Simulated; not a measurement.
Species: neutral meitnerium. Configuration: [Rn] 5f14 6d6.25 7s2 7p0.75 (fractional occupations, a model configuration).

Calculated with a radial shooting solver on a logarithmic mesh with Libxc functionals: scalar-relativistic Kohn-Sham, LDA (Slater exchange, Perdew-Wang correlation), spin-unpolarised, spherical densities, finite nucleus; Fermi nuclear charge, rms radius 6.02 fm (estimated from 0.836 A^(1/3) + 0.57 fm).

Energy parts (Ry):
part                        energy
total                  -87137.2587
kinetic                112650.8924
electron-nucleus      -229856.6567
Hartree                 31323.0169
exchange-correlation    -1254.5113

Orbitals (lengths in bohr, moments of r in powers of bohr; r(90%) holds 90 % of the orbital's charge):
| orbital | occ. | eigenvalue (Ry) | r(90%) |
|---|---|---|---|
| 1s | 2 | -13108.14 | 0.0196 |
| 2s | 2 | -2632.783 | 0.0685 |
| 2p | 6 | -2017.698 | 0.0709 |
| 3s | 2 | -699.9575 | 0.167 |
| 3p | 6 | -535.1510 | 0.182 |
| 3d | 10 | -428.8931 | 0.173 |
| 4s | 2 | -196.4872 | 0.345 |
| 4p | 6 | -143.0826 | 0.387 |
| 4d | 10 | -102.6445 | 0.408 |
| 4f | 14 | -64.20085 | 0.402 |
| 5s | 2 | -49.40198 | 0.673 |
| 5p | 6 | -31.72472 | 0.780 |
| 5d | 10 | -17.20484 | 0.902 |
| 6s | 2 | -8.48019 | 1.41 |
| 6p | 6 | -3.95144 | 1.80 |
| 5f | 14 | -3.90249 | 1.18 |
| 7s | 2 | -0.73492 | 3.82 |
| 6d | 6.25 | -0.61740 | 2.94 |
| 7p | 0.75 | -0.15514 | 6.73 |

The highest occupied level is 7p at -2.111 eV. The density falls to 0.001 e/bohr^3 at r = 4.75 bohr.

Time and hardware: the run behind this needed 0.16 s of wall time on one thread (processor not recorded).
